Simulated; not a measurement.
A set of 12 reactions (substitution), with CCSD(T)/CBS values in kJ/mol:

```csv
reaction,ΔE
`[F][AlH][CH2][SiH2]S` + H₂S → `SC[SiH2]S` + `[F][AlH2]`,106.9
`CCNCF` + `BN[SiH2]Cl` → `BN(C)[SiH2]Cl` + `CNCF`,36.1
`[SiH3]OCCCl` + CH₃OH → `COCCCl` + `O[SiH3]`,-10.6
`CCCCCCCC=O` + CH₃OH → `CCCCOC` + `CCCC=O`,24.0
`C[NH][SnH]([F])[Cl]` + `O=CCO` → `COCC=O` + `[NH2][SnH]([F])[Cl]`,15.0
`[CH3][Al]1[CH2][SnH2]1` + `[NH2][AlH][NH2]` → `C[NH][AlH][NH2]` + `[CH2]1[AlH][SnH2]1`,96.1
`CC(C)COC(=O)CCCl` + `CNBN` → `CN(C)BN` + `CCCOC(=O)CCCl`,26.5
`COBO` + `[NH2][SnH2][OH]` → `C[O][SnH2][NH2]` + `OBO`,-1.4
`Cc1cncc(C)c1` + `[CH3][GeH2][SH]` → `C[S][GeH2][CH3]` + `Cc1cccnc1`,22.7
`CC(C)COC(=O)CCCl` + `Sc1ccccc1` → `CSc1ccccc1` + `CCCOC(=O)CCCl`,4.2
`C[Si](C)(N)N` + `CO[Si]O` → `CO[Si]OC` + `C[SiH](N)N`,115.6
`C[CH](O)[SnH3]` + `[OH][Sn]([OH])([Cl])[Cl]` → `C[O][Sn]([OH])([Cl])[Cl]` + `O[CH2][SnH3]`,69.0
```

Calculated with an electronic-structure code (gas phase, PBE0-D4/def2-TZVP geometries, no zero-point term in ΔE). CCSD(T)/CBS adds triple-zeta CCSD(T) − MP2 to the extrapolated MP2 energy (def2 sets, frozen cores). This one scheme is used for every species. DFT in def2-TZVPP. B3LYP here is the variant with VWN-RPA as its local correlation; programs differ in this. def2 core potentials past Kr. For Ge, Sn outer-core shells are correlated without core-valence functions, which leaves a few kJ/mol of doubt a bond. Scalar relativity is left out up to krypton. Each species was taken in one conformer, which may not be the lowest. Close contacts that the SMILES don't draw, and that count in the energies: S···Al 2.56 Å in `[F][AlH][CH2][SiH2]S`.

Problem. Give the mean, mean absolute and largest difference (level minus CCSD(T)/CBS, kJ/mol) for: r2SCAN-D4, B3LYP-D4, ωB97X-V, B2PLYP, PBE, r2SCAN, PBE0, HF/def2-TZVPP, MP2/def2-TZVPP, SCS-MP2/def2-TZVPP, CCSD/def2-TZVPP, HF/def2-QZVPP, HF/CBS(def2), CCSD/CBS(def2). (An estimate is asked.)

Solution. The calculation gave: 
```json
{"level": "r2SCAN-D4", "mean": "-0.7", "mean absolute": "3.2", "largest": "10.2"}
{"level": "B3LYP-D4", "mean": "-4.6", "mean absolute": "5.0", "largest": "-12.6"}
{"level": "ωB97X-V", "mean": "-3.0", "mean absolute": "3.3", "largest": "-7.7"}
{"level": "B2PLYP", "mean": "-3.1", "mean absolute": "3.7", "largest": "-10.4"}
{"level": "PBE", "mean": "-3.2", "mean absolute": "4.1", "largest": "-11.2"}
{"level": "r2SCAN", "mean": "-1.0", "mean absolute": "3.5", "largest": "-10.6"}
{"level": "PBE0", "mean": "-1.6", "mean absolute": "3.1", "largest": "-8.5"}
{"level": "HF/def2-TZVPP", "mean": "-6.9", "mean absolute": "9.1", "largest": "-17.6"}
{"level": "MP2/def2-TZVPP", "mean": "1.5", "mean absolute": "2.1", "largest": "4.8"}
{"level": "SCS-MP2/def2-TZVPP", "mean": "-1.6", "mean absolute": "2.3", "largest": "-4.5"}
{"level": "CCSD/def2-TZVPP", "mean": "-1.0", "mean absolute": "2.2", "largest": "-4.7"}
{"level": "HF/def2-QZVPP", "mean": "-7.0", "mean absolute": "9.3", "largest": "-18.4"}
{"level": "HF/CBS(def2)", "mean": "-7.0", "mean absolute": "9.3", "largest": "-18.6"}
{"level": "CCSD/CBS(def2)", "mean": "-0.2", "mean absolute": "0.9", "largest": "-1.8"}
```

The largest T1 diagnostic in the set is 0.014, for `CO[Si]O` (customary mark 0.02).

CCSD(T)/CBS is a level of theory with its own doubt, and the functionals carry their triple-zeta basis error, so these figures describe this set and don't rank the functionals.

Wall times of runs on species here (3 to 25 atoms): PBE0-D4/def2-TZVPP single point (45 runs), 0.25 to 16 s each on 2 to 4 threads, plus one NVIDIA H100 GPU for 9 of the runs; r2SCAN-D4/def2-TZVPP single point (45 runs), 0.45 to 19 s each on 2 to 4 threads, plus one NVIDIA H100 GPU for 9 of the runs; wB97X-V/def2-TZVPP single point (45 runs), 0.45 to 15 s each on 2 to 4 threads, plus one NVIDIA H100 GPU for 9 of the runs; CCSD(T)/def2-QZVPP single point (6 runs), 4.2 s to 8.8 min each on 2 to 4 threads, plus one NVIDIA H100 GPU for 2 of the runs; PBE0-D4/def2-TZVP relaxation (45 runs), 0.6 to 89 s each on 2 to 4 threads, plus one NVIDIA H100 GPU for 9 of the runs; PBE0-D4/def2-TZVP vibrational analysis (32 runs), 2.9 s to 3.5 min each on 2 to 4 threads, plus one NVIDIA H100 GPU for 2 of the runs. They ran on various AMD EPYC, Arm Neoverse and Intel Xeon processors (where recorded). Some hosts and some GPUs were shared, so the times are rough. The program was a development build.
